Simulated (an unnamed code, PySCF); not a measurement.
Gas-phase reaction R1 + R2 → P1, each structure at its B3LYP-D3(BJ)/def2-TZVP stationary point, reached from a drawn start (curvature not checked).
R1: H2O (SMILES O), charge 0, multiplicity 1.
R2, ClCuH4O2 (SMILES O.O.[Cl][Cu]) (charge 0, multiplicity 1):
```xyz
8

Cl    -2.775    -0.162     0.809
Cu    -1.373     0.077    -0.742
O      0.432     0.205    -1.529
H      0.911     0.098    -0.672
H      0.699     1.046    -1.917
O      0.895    -0.168     1.126
H     -0.039    -0.128     1.397
H      1.251    -0.967     1.529
```
P1, ClCuH6O3 (SMILES O.O.O.[Cl][Cu]) (charge 0, multiplicity 1, Z-matrix in Å and degrees):
```
O
H 1 0.9815
H 1 0.9815 2 108.62
O 3 1.7993 1 158.71 2 116.25
H 4 0.9637 3 120.66 1 108.54
H 4 0.9658 5 106.02 3 121.24
O 2 1.7994 1 158.68 3 -116.24
H 7 0.9637 2 120.65 1 -108.53
H 7 0.9658 8 106.02 2 -121.23
Cu 1 1.9370 2 105.81 3 113.23
Cl 10 2.0946 1 174.17 2 -57.62
```

P less R. No zero-point or thermal terms; no spin–orbit coupling. One arrangement of each flexible species, with no search for the lowest. No counterpoise correction.

Cores are frozen in the correlated methods. CBS(a, b) extrapolates the correlation energy as X⁻³ and adds the Hartree–Fock energy of set b.

The values were computed with the unnamed code (Gaussian basis) for Hartree–Fock, density functionals and correlated methods; PySCF for the D3/D4 terms. Each number belongs to the level named beside it.

Task: Predict the reaction energy from MP2/CBS(def2-TZVPPD, def2-QZVPPD) + ΔCCSD(T)/def2-SVPD.

Result: -9.8 kcal/mol

Task: Give the reaction energy at the level CCSD/def2-SVPD.

Result: -8.7 kcal/mol

Task: Give the reaction energy at the level r2SCAN-D4/def2-TZVPPD.

Result: -10.4 kcal/mol

The unnamed code is a program for electronic structure.
